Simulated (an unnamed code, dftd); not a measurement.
Species: C₃H₆S, charge 0, singlet. C3H6S (SMILES C1CSC1).
B3LYP-D3(BJ)/def2-TZVP minimum from the unnamed code:
```xyz
10

C      0.0008     1.3184     0.2509
C     -1.1480     0.2936     0.2181
S     -0.0008    -1.0285    -0.3774
C      1.1487     0.2927     0.2156
H      0.0020     1.9898     1.1112
H      0.0000     1.9219    -0.6563
H     -1.9694     0.5086    -0.4615
H     -1.5445     0.0509     1.2035
H      1.9688     0.5071    -0.4659
H      1.5473     0.0497     1.2000
```
Charge 0, spin multiplicity 1.

Property: enthalpy of formation at 298 K (by atomisation, with harmonic B3LYP-D3(BJ) thermal terms and the atoms' measured values of the G2/97 table; no spin-orbit terms), in kcal/mol. Radicals and triplets start from unrestricted determinants; spin-orbit coupling is neglected. Correlated methods leave the cores frozen. Rows without X2C or -DK are non-relativistic. CBS(X,Y): correlation extrapolated as X^-3, Hartree-Fock from the larger set. A bracket is a step between two methods taken in the basis named. Functionals run without relativity, which enters their misses. 'core' is core correlation in cc-pwCVTZ (1s frozen past Ne), 'X2C' scalar relativity in cc-pVTZ-DK, both at CCSD(T). Where a partner has so few electrons that a lower coupled-cluster level is exact, that level stands in.

Measured: 14.5 kcal/mol, 60.6 kJ/mol (CRC Handbook, as tabulated in the package chemicals); atomic spin-orbit terms, which the calculations lack, would raise the computed values.

| level | program | enthalpy of formation at 298 K (kcal/mol) | error against that value |
|---|---|---|---|
| B3LYP/def2-TZVPD | unnamed code | 25.0 | 10.5 |
| PBE0/def2-TZVPD | unnamed code | 9.8 | -4.7 |
| r2SCANh-D4/def2-TZVPD | unnamed code + dftd4 | 17.3 | 2.8 |
| wB97X-V/def2-TZVPD | unnamed code | 12.3 | -2.2 |
| MP2/cc-pV(T+d)Z | unnamed code | 26.0 | 11.5 |
| CCSD/cc-pV(Q+d)Z | unnamed code | 39.6 | 25.1 |
| CCSD(T)/cc-pV(D+d)Z | unnamed code | 83.1 | 68.6 |
| CCSDT(Q)/cc-pV(D+d)Z | unnamed code | 82.6 | 68.1 |
| CCSD(T)/CBS(cc-pV(T+d)Z,cc-pV(Q+d)Z) + [CCSDT(Q) - CCSD(T)]/cc-pV(D+d)Z + core + X2C | unnamed code | 12.5 | -2.0 |
